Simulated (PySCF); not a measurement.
Run record: EPR job, `[H]/[C]=C\[C@@H](N)/C=C/C#N` [radical].

Computed with UKS B3LYP, pcH-1 on C H N, non-relativistic, mean-field spin-orbit, GIAO (PySCF 2.14.0). Geometry: GFN2-xTB. A driver script takes a list of jobs; this job's settings line and coordinates (Å) are shown.

Command:
```bash
OMP_NUM_THREADS=1 python probes_run.py task.json out
```

Input:
```
{"job": {"kind": "epr", "basis": "pcH-1"}, "charge": 0, "multiplicity": 2}
C     -1.850992     1.722499    -0.584405
C     -1.408511     0.524010    -0.577676
C     -0.505713    -0.095556     0.581038
N     -1.176140    -1.180120     1.226967
C      0.738669    -0.517488    -0.093718
C      1.841442     0.238519    -0.175282
C      2.975639    -0.169605    -0.893927
N      3.905446    -0.501103    -1.480808
H     -1.782538     2.605139     0.007048
H     -1.632342    -0.210007    -1.337591
H     -0.320766     0.693048     1.314009
H     -1.376728    -1.943078     0.591067
H     -2.026590    -0.886545     1.689351
H      0.704335    -1.473212    -0.601471
H      1.910375     1.201488     0.313484
```

Question: Give the output.

Answer: 
```
UKS, coarse grid
  cycle   1  E = -342.14325991  |g| = 4.00e-01
  cycle   2  E = -341.99131506  |g| = 7.21e-01
  cycle   3  E = -342.21181786  |g| = 1.81e-01
  cycle   4  E = -342.22618501  |g| = 4.15e-02
  cycle   5  E = -342.22699026  |g| = 1.59e-02
  cycle   6  E = -342.22713116  |g| = 5.37e-03
  cycle   7  E = -342.22716135  |g| = 2.69e-03
  cycle   8  E = -342.22717243  |g| = 1.33e-03
  cycle   9  E = -342.22717565  |g| = 1.02e-03
  cycle  10  E = -342.22717625  |g| = 5.23e-04
UKS, final grid
  cycle   1  E = -342.22714886  |g| = 9.24e-04
  cycle   2  E = -342.22714746  |g| = 1.95e-03
  cycle   3  E = -342.22714935  |g| = 1.54e-04
  cycle   4  E = -342.22714936  |g| = 9.40e-05
  cycle   5  E = -342.22714938  |g| = 8.56e-05
  cycle   6  E = -342.22714938  |g| = 1.87e-05
E = -342.22714938 Eh   <S^2> = 0.7590 (exact 0.7500)
g shifts (ppm)      1          2          3
  rmc          -151       -151       -151
  gc             33          5        -30
  oz_so        -278         30        593
  total        -397       -116        413
hyperfine (MHz)  atom isotope    a_iso     a_fc   dipolar eigenvalues
    0   13C     289.55     289.55    -78.17    -58.15    136.32
    1   13C     -33.55     -33.55    -17.46      0.54     16.92
    2   13C      79.37      79.37    -11.14    -10.28     21.43
    3   14N       1.79       1.79     -1.41     -1.31      2.72
    4   13C      -0.81      -0.81     -3.03      0.12      2.91
    5   13C       2.91       2.91     -2.30     -1.67      3.97
    6   13C      -1.17      -1.17     -0.77     -0.15      0.92
    7   14N       0.26       0.26     -0.50     -0.42      0.92
    8    1H      31.00      31.00    -31.24     -6.09     37.33
    9    1H     107.35     107.35     -5.55     -4.86     10.41
   10    1H      -8.59      -8.59     -6.66     -0.80      7.46
   11    1H      -1.01      -1.01     -2.65      0.30      2.35
   12    1H       2.70       2.70     -2.67      0.08      2.59
   13    1H       1.49       1.49     -1.20     -0.92      2.12
   14    1H      -0.86      -0.86     -1.53     -0.02      1.55
```

rmc, gc and oz_so are the mass-correction, gauge-correction and orbital-Zeeman/spin–orbit parts of the g shift along its three principal axes; a_iso is the isotropic hyperfine coupling and a_fc its Fermi-contact part. Atoms in this output count from 0.

Question: Get g_iso from the total shifts.

Answer: Their mean is -33 ppm; added to g_e = 2.002319 it gives 2.00229.

Question: How far is ⟨S²⟩ from the pure-spin value?

Answer: S = 0.5 gives S(S+1) = 0.75; the run has 0.7590, 0.0090 more.

In short: ⟨S²⟩ 0.759; g_iso 2.0023.

One conformer (not necessarily the lowest) at the GFN2-xTB geometry, without solvent, vibrations or thermal averaging.

Hardware: one thread, Arm Neoverse V2 (aarch64), no GPU, on a shared host. Cost: 66 s of wall time (grids of density and orbitals included), 0.97 GiB resident at most.
Labels such as C1 count atoms from 1, the log's own numbers from 0.
